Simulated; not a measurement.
The numbers below are computed, except where a source is named.
Species: the nobelium ion No+. Configuration: [Rn] 5f14 7s1. Level of theory: non-relativistic Kohn-Sham, r2SCAN, spin-polarised, spherical densities, point nucleus; open shells are filled with parallel spins first (spin-orbit coupling, left out, can overturn this in heavy ions); meta-GGA in the generalised Kohn-Sham scheme; relativity is left out, which matters for an element this heavy (a radial shooting solver on a logarithmic mesh with Libxc functionals).

Local quantities along the radius. ELF = 1/(1 + alpha^2) is the electron localisation function; alpha = (tau - tau_W)/tau_unif compares the Pauli kinetic energy density with that of the uniform gas (summed over spins); s = |grad rho|/(2 (3 pi^2)^(1/3) rho^(4/3)) is the reduced gradient; r v_xc is r times the local exchange-correlation potential of spin up (hartree bohr, multiplicative part alone).

r (bohr)     ELF     alpha       s   r v_xc
0.0008021  0.999   0.02565  0.3800  -0.1134
0.001105   0.999   0.02786  0.3878  -0.1419
0.001521   0.999   0.03124  0.3987  -0.1793
0.002112   0.999   0.03676  0.4146  -0.2288
0.002908   0.998   0.04580  0.4366  -0.2894
0.004037   0.996   0.06257  0.4690  -0.3648
0.005559   0.991   0.09514  0.5141  -0.4502
0.007717   0.972    0.1704  0.5775  -0.5484
0.01063    0.888    0.3555  0.6487  -0.6470
0.01464    0.605    0.8074  0.6714  -0.6324
0.02032    0.343     1.384  0.5029  -0.6683
0.02798    0.456     1.093  0.2827  -0.8105
0.03884    0.689    0.6722  0.3026   -1.065
0.05349    0.612    0.7960  0.4120   -1.131
0.07366    0.390     1.250  0.3287   -1.069
0.1023     0.588    0.8376  0.2278   -1.446
0.1408     0.596    0.8240  0.3832   -1.513
0.1955     0.359     1.336  0.2442   -1.358
0.2692     0.692    0.6674  0.2539   -1.880
0.3707     0.497     1.006  0.5673   -1.527
0.5146     0.367     1.313  0.1922   -1.491
0.7087     0.697    0.6599  0.3486   -1.819
0.9839     0.428     1.157  0.5585   -1.480
1.355      0.453     1.100  0.5574   -1.399
1.881      0.557    0.8911  0.9049   -1.186
2.59       0.189     2.071   1.632  -0.5614
3.567      0.246     1.753   1.335  -0.9517
4.952      0.967    0.1858   1.942  -0.6758
6.819      0.999   0.02254   5.122  -0.4091
9.466      1.000  0.004501   19.74   0.1358

On this mesh the ELF has minima near r = 0.020, 0.074, 0.20, 0.44, 1.2, 3.0 bohr, which separate the shells, and maxima near 0.046 (0.70), 0.12 (0.66), 0.32 (0.70), 0.71 (0.70), 1.9 (0.56).

Self-consistent cycle (total energy in hartree, residual of the potential): 1: -32790.35393, 6e+00; 2: -32794.08639, 4e+00; 3: -32794.88165, 2e+00; 4: -32794.88418, 3e-01; 5: -32794.89874, 2e-01; 6: -32794.90437, 2e-02; 7: -32794.90446, 5e-03; 8: -32794.90447, 3e-04; 9: -32794.90447, 1e-03; 10: -32794.90447, 1e-04; 11: -32794.90447, 5e-05; 12: -32794.90447, 3e-06.

The run behind this needed 0.4 s on one thread of Arm Neoverse N1. The host was shared with other jobs.
